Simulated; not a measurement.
CrC6O6⁺, that is Cr(CO)6 with one electron fewer. Total charge 1; doublet. Geometry PBE-D4/def2-SVP, that of the neutral singlet; atoms count from 1.

```xyz
13

Cr   -0.002    0.001   -0.001
C    -1.854   -0.350    0.175
O    -2.986   -0.566    0.285
C     1.851    0.349   -0.175
O     2.984    0.560   -0.283
C    -0.010   -0.798   -1.717
O    -0.012   -1.288   -2.766
C     0.011    0.799    1.716
O     0.019    1.286    2.766
C     0.390   -1.679    0.779
O     0.631   -2.706    1.256
C    -0.392    1.682   -0.780
O    -0.630    2.710   -1.256
```

(1) Estimate the Mulliken populations from the PBE0/def2-TZVP orbitals of the program.

(2) Where does the spin sit?

(3) And the Mayer bond orders between heavy atoms (over 0.3)?

Results:

(1) 
```tsv
atom	charge (e)	spin (α − β)	d electrons
Cr1	-0.14	1.13	4.99
C2	0.18	-0.06	–
O3	0.01	0.04	–
C4	0.18	-0.06	–
O5	0.01	0.04	–
C6	0.18	-0.06	–
O7	0.01	0.04	–
C8	0.18	-0.06	–
O9	0.01	0.04	–
C10	0.18	-0.06	–
O11	0.01	0.04	–
C12	0.17	-0.06	–
O13	0.01	0.04	–
```
Mulliken values depend strongly on the basis.

(2) Summed by element: Cr 1.13, C -0.36, O 0.23, of 1 unpaired in all. Largest on single atoms: Cr1 1.13, C10 -0.06, C12 -0.06.

(3) Cr1–C2 0.90 (1.89 Å); Cr1–C4 0.90 (1.89 Å); Cr1–C6 0.90 (1.89 Å); Cr1–C8 0.90 (1.89 Å); Cr1–C10 0.90 (1.89 Å); Cr1–C12 0.89 (1.89 Å); C2–O3 2.40 (1.16 Å); C4–O5 2.40 (1.16 Å); C6–O7 2.40 (1.16 Å); C8–O9 2.40 (1.16 Å); C10–O11 2.40 (1.16 Å); C12–O13 2.40 (1.16 Å).
